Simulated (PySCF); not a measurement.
**Assignment exercise: C5H8P2Si**

Bonds (- single, = double, # triple, : aromatic): C1-C2, C2:P3, P3:C4, C4:C5, C5:P6, P6:C7, C7-Si8, C7:C2. C1 carries H9, H10, H11; C4 carries H12; C5 carries H13; Si8 carries H14, H15, H16.

Theoretical values (PySCF): shieldings: GIAO PBE0/pcSseg-1, structure optimised with GFN2-xTB. Gas phase, fast rotation and ring inversion assumed for equivalent nuclei, non-relativistic Hamiltonian, one conformer.

δ = σ(ref) − σ, references computed at the same level: TMS for ¹³C and ¹H.

Problem. Assign these signals to the numbered atoms. ¹³C{¹H} NMR (computed): δ 188.9 (C), 172.4 (C), 170.4 (CH), 163.5 (CH), 31.7 (CH3).

Solution. 
188.9 → C2, substituted aromatic carbon
172.4 → C7, substituted aromatic carbon
170.4 → C4, aromatic CH
163.5 → C5, aromatic CH
31.7 → C1, methyl carbon on an aromatic ring: saturated and bonded to C and H only

C7 and C4 lie closer than the usual error of such a calculation, so a measured spectrum could show them in the other order.

Problem. Assign these signals to the numbered atoms. ¹H NMR (400 MHz, computed): δ 9.77 (m, 1H), 9.54 (m, 1H), 4.86 (m, 3H), 3.19 (m, 3H).

Solution. 
9.77 → H12, hydrogen on an aromatic CH: ring-current deshielding
9.54 → H13, hydrogen on an aromatic CH
4.86 → H14/H15/H16, hydrogen on a silicon bonded to C
3.19 → H9/H10/H11, hydrogen on a methyl carbon on an aromatic ring: benzylic-type position, deshielded by the ring

Splittings by ³¹P in the carbon and heteronuclear signals aren't shown, as no couplings were computed. Shifts are as computed. Against solution values, carbons near 30 ppm lie about +3 ppm off and those near 130 ppm about +5 ppm. Of 1211 compounds with measured shifts, 218 miss one by over three times the rms of a fit or turn the order of signals round; such compounds aren't used in these exercises. No couplings were computed; multiplicities are counted from neighbouring protons, with m where these are inequivalent, close in shift, in a saturated or five-membered ring or joined by F or P, and br s for small geminal =CH2 splittings.

The PBE0/pcSseg-1 NMR shielding run behind this (16 atoms in its input) took 32 s on one thread (processor not recorded).
